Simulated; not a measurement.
Input (HF/def2-QZVPPD):
A basis named .json is the Basis Set Exchange file of that set.

Input:
```yaml
crystal:
  periodic: [false, false, false]
  atoms:
    - {symbol: Zr, position_ang: [0.03250275, -0.07029494, -0.15570590]}
    - {symbol: O, position_ang: [-1.36755134, -1.07308822, 0.15021540]}
    - {symbol: F, position_ang: [-0.45315438, 1.79110751, -0.44991661]}
    - {symbol: F, position_ang: [1.52429891, -0.52482938, 1.00841802]}
basis:
  gaussian:
    orbitals: def2-QZVPPD.json
hamiltonian:
  xc: hf
magnetization: {spin_polarized: true, initial_magnetization: 2}
```

Output:

```
Functional definition: HF
integrals: 0.18 GiB planned
1329 factors; their error is unknown
mean field: 1.51 GiB planned
mean field evaluation 1: about -8715.4061 eV, gradient 3.8e1 eV
mean field evaluation 2: about -8718.2765 eV, gradient 3.3e1 eV
mean field evaluation 4: about -8721.7908 eV, gradient 1.8e0 eV
mean field evaluation 8: about -8721.8922 eV, gradient 2.2e-1 eV
mean field evaluation 16: about -8721.9703 eV, gradient 4.2e-2 eV
mean field evaluation 32: about -8721.9817 eV, gradient 1.1e0 eV
mean field evaluation 64: about -8722.0104 eV, gradient 1.2e-1 eV
mean field evaluation 96: about -8721.9283 eV, gradient 3.0e-1 eV
mean field evaluation 128: about -8721.9314 eV, gradient 6.2e-2 eV
mean field evaluation 160: about -8720.6513 eV, gradient 1.8e-1 eV
mean field evaluation 192: about -8720.3919 eV, gradient 1.4e0 eV
mean field evaluation 224: about -8721.8924 eV, gradient 2.1e-1 eV
mean field -8722.03455314 eV, -320.5288578204 hartree, gradient 6.2e-6 eV, S^2 2.007563; 4 other end points of the search recorded, 0 dependent functions left out
reference -8722.03455314 eV, -320.5288578204 hartree; 20, 18 occupied and 259, 261 virtual orbitals, 1329 factors
Total energy: -8722.03455314 eV, -320.5288578204 hartree
```

This state (charge 0, triplet) is run at the relaxed geometry of the species with charge 0 and multiplicity 1, and is a spin state other than that species' own.
